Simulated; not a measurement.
The numbers below are computed, except where a source is named.
Problem. Spin polarisation of the 4p1 shell in Se3+. Start: [Ar] 3d10 4s2 4p(up 0.5, down 0.5); electrons of 4p are moved from spin down to spin up, other shells keep equal spins. Code: a radial shooting solver on a logarithmic mesh with Libxc functionals. Model: non-relativistic Kohn-Sham, LDA (Slater exchange, Perdew-Wang correlation), spin-polarised, spherical densities, point nucleus. Estimate the energy gained and the exchange splitting at a moment of 1 Bohr magnetons.

Solution. At moment 1 the spin-polarisation energy is -0.277 eV and the 4p exchange splitting 1.118 eV, that is 1.118 eV per Bohr magneton; E = -I m^2/4 would give I = 1.109 eV.

Of two timed runs behind this, the shorter needed 0.13 s of wall time and the longer 0.14 s, on one thread (processor not recorded).
